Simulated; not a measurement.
Er IV, configuration [Kr] 4d10 4f11 5s2 5p4 5f2 (not the ground configuration). Method: scalar-relativistic Kohn-Sham, PBEsol, spin-polarised, spherical densities, finite nucleus; open shells are filled with parallel spins first (spin-orbit coupling, left out, can overturn this in heavy ions); Fermi nuclear charge, rms radius 5.2516 fm; computed with a radial shooting solver on a logarithmic mesh with Libxc functionals.

Normalised radial functions P(r) = r R(r), r in bohr:

r,5s down,5p down
0.003989,0.1355,0.0130
0.004681,0.1469,0.0170
0.00545,0.1569,0.0218
0.006345,0.1655,0.0278
0.007386,0.1717,0.0355
0.008668,0.1746,0.0455
0.01009,0.1727,0.0574
0.01175,0.1646,0.0717
0.01368,0.1491,0.0888
0.01592,0.1248,0.1088
0.01868,0.0884,0.1327
0.02175,0.0433,0.1575
0.02532,-0.0115,0.1832
0.02948,-0.0737,0.2078
0.03459,-0.1424,0.2292
0.04027,-0.2035,0.2410
0.04688,-0.2514,0.2395
0.05458,-0.2751,0.2194
0.06354,-0.2639,0.1760
0.07456,-0.2054,0.1024
0.0868,-0.1038,0.0077
0.101,0.0338,-0.1029
0.1176,0.1861,-0.2142
0.138,0.3251,-0.3074
0.1607,0.3954,-0.3462
0.1871,0.3701,-0.3138
0.2178,0.2342,-0.2002
0.2536,0.0052,-0.0167
0.2976,-0.2759,0.2123
0.3464,-0.4962,0.4051
0.4033,-0.5871,0.5112
0.4695,-0.4974,0.4847
0.5509,-0.2127,0.3011
0.6414,0.1741,0.0098
0.7467,0.5758,-0.3329
0.8692,0.8951,-0.6530
1.012,1.0655,-0.8860
1.188,1.0637,-0.9942
1.382,0.9194,-0.9607
1.609,0.6967,-0.8209
1.874,0.4620,-0.6223
2.199,0.2577,-0.4075
2.56,0.1269,-0.2392
2.98,0.0529,-0.1220
3.469,0.0182,-0.0526
4.038,0.0049,-0.0186
4.739,0.0009,-0.0048
5.517,0.0001,-0.0010
6.423,0.0000,-0.0002
7.477,0.0000,0.0000
8.775,0.0000,0.0000
10.21,0.0000,0.0000
11.89,0.0000,0.0000

5s down: eigenvalue -94.974 eV, 4 radial nodes at r = 0.0246, 0.0976, 0.254, 0.601 bohr, <r> = 1.20 bohr, 90 % of the charge inside 1.72 bohr. 5p down: eigenvalue -67.146 eV, 3 radial nodes at r = 0.0878, 0.257, 0.644 bohr, <r> = 1.38 bohr, 90 % of the charge inside 2.00 bohr.

The calculation behind this took 0.27 s on one thread (processor not recorded).
